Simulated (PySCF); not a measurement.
From one molecule to another.

First species: C4H5FO.
SMILES: `C(CCF)=C=O`

Second species: C3H9PSSi.
SMILES: `CSC/P=C\[SiH3]`

Levels: B3LYP/def2-SVPD for dipole moment, HOMO energy, LUMO energy, HOMO–LUMO gap, static isotropic polarisability and electronic spatial extent ⟨r²⟩ about the centre of nuclear charge; TDDFT B3LYP/def2-SVPD for lowest singlet excitation; TDA B3LYP/def2-SVPD for lowest triplet excitation (Tamm–Dancoff); GFN2-xTB for rotational constant A and rotational constant C. Geometries: GFN2-xTB. All species are isolated and taken at one optimised geometry, non-relativistic unless stated. Electronic properties by PySCF.

The conformers computed, where there is a choice (atom-mapped SMILES and torsion angles):
- `[O:1]=[C:2]=[CH:3][CH2:4][CH2:5][F:6]`: C2–C3–C4–C5 110°, C3–C4–C5–F6 64°
- `[CH3:1][S:2][CH2:3]/[P:4]=[CH:5]\[SiH3:6]`: C1–S2–C3–P4 -56°, S2–C3–P4–C5 -55°

Problem. Which has the higher dipole moment?

Solution. The first: 1.66 D against 1.02 D, a difference of 0.64 D.

Problem. Which of the two has the higher rotational constant A, and by how much?

Solution. The first: 11.566 GHz against 2.207 GHz, a difference of 9.359 GHz.

Problem. Which has the higher HOMO–LUMO gap?

Solution. The first: 5.36 eV against 3.98 eV, a difference of 1.38 eV.

Problem. Which has the higher T1 energy?

Solution. The first: 3.29 eV against 2.67 eV, a difference of 0.62 eV.

Problem. Which of the two has the higher static isotropic polarisability, and by how much?

Solution. The second: 111.4 au against 53.2 au, a difference of 58.2 au.

Problem. Which of the two has the higher LUMO energy, and by how much?

Solution. The first: -1.37 eV against -2.24 eV, a difference of 0.87 eV.

Problem. Which has the higher S1 energy?

Solution. The first: 3.65 eV against 3.05 eV, a difference of 0.60 eV.

Problem. Which has the higher ⟨r²⟩?

Solution. The second: 1195 bohr² against 743 bohr², a difference of 452 bohr².

On the first: No computed singlet falls in the visible range (750 to 380 nm, 1.65 to 3.26 eV); S1 lies 0.39 eV above its blue end. S1 lies 1.71 eV below the HOMO–LUMO gap; its leading configuration is HOMO→LUMO, weight 0.99.

On the second: The principal polarisabilities are 93.6, 111.4 and 129.0 au; their mean is the isotropic value. S1 lies 0.93 eV below the HOMO–LUMO gap; its leading configuration is HOMO→LUMO, weight 0.99.

Of two timed runs behind this (TDDFT B3LYP/def2-SVPD; inputs of 11 to 15 atoms), the shorter took 17 s of wall time and the longer 1.7 min, on one thread (processor not recorded).
